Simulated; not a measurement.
Task: All-electron calculation, non-relativistic Kohn-Sham, PBE, spin-polarised, spherical densities, point nucleus; open shells are filled with parallel spins first (spin-orbit coupling, left out, can overturn this in heavy ions). Program: a radial shooting solver on a logarithmic mesh with Libxc functionals. Each species is in its NIST ground configuration. Rank Li+, K+, Rb+, Fr+, Cs+ by mean radius of the outermost orbital (bohr), largest first.

Result: Fr+ 2.29, Cs+ 2.09, Rb+ 1.72, K+ 1.43, Li+ 0.579.

Time and hardware: 10 timed runs behind this needed 0.03 to 0.26 s of wall time each (median 0.15 s), on one thread (processor not recorded).
